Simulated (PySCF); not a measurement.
Stepwise substitution at one centre (In CH3-N(CH3)2). Gas-phase values, no solvent. One relaxed conformer stands for each flexible species; it need not be the lowest. Strings in code marks are SMILES.

The T1 excitation (TDA) from two functionals at the same geometries (B3LYP-D3(BJ)/def2-SVP), both in PySCF: PBE-D3(BJ)/def2-TZVP and ωB97X-D3(BJ)/def2-TZVP. Excitations are Tamm–Dancoff values on a coarser integration grid. The basis has no diffuse functions, so Rydberg states are missing or too high.

| species | PBE-D3(BJ)/def2-TZVP (eV) |
|---|---|
| 0 of 3 CH3 replaced by N(CH3)2 | 4.08 |
| 1 of 3 CH3 replaced by N(CH3)2 (`[N](C)([In]([CH3])[CH3])C` (C–N–In–C torsion 180°)) | 2.83 |
| 2 of 3 CH3 replaced by N(CH3)2 (`C[N](C)[In]([CH3])[N](C)C` (C–N–In–N torsion 13°, N–In–N–C torsion 11°)) | 2.83 |
| 3 of 3 CH3 replaced by N(CH3)2 | 2.47 |

Question: What does ωB97X-D3(BJ)/def2-TZVP give for each?

Answer: 
- 0 of 3 CH3 replaced by N(CH3)2: 4.79
- 1 of 3 CH3 replaced by N(CH3)2 (`[N](C)([In]([CH3])[CH3])C` (C–N–In–C torsion 180°)): 4.01
- 2 of 3 CH3 replaced by N(CH3)2 (`C[N](C)[In]([CH3])[N](C)C` (C–N–In–N torsion 13°, N–In–N–C torsion 11°)): 4.19
- 3 of 3 CH3 replaced by N(CH3)2: 3.77
Over these rows, drawn at random from the members with no instability flagged (it was tested for open shells, ions and some series alone), PBE minus ωB97X-D3(BJ): mean -1.14 eV, from -1.36 eV to -0.72 eV.
